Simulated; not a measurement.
The gradient vanishes at this geometry of [TiF4]+.

```xyz
5

Ti    -0.2433     0.0158     0.0089
F      1.3185     0.6032    -0.8312
F      1.2856    -0.7735     0.7365
F     -1.2846    -0.9894    -0.8961
F     -1.0764     1.1440     0.9819
```
Charge +1, spin multiplicity 2.

Is this stationary point a minimum or a saddle point for PBE/def2-TZVP, unrestricted as run? Give the evidence from the Hessian.

Minimum. Harmonic wavenumbers (cm⁻¹): 107, 131, 154, 195, 246, 430, 622, 822, 867. At this point <S²> = 0.76.  The multiplicity was held at 2; other spin states were not compared, and one may lie lower.
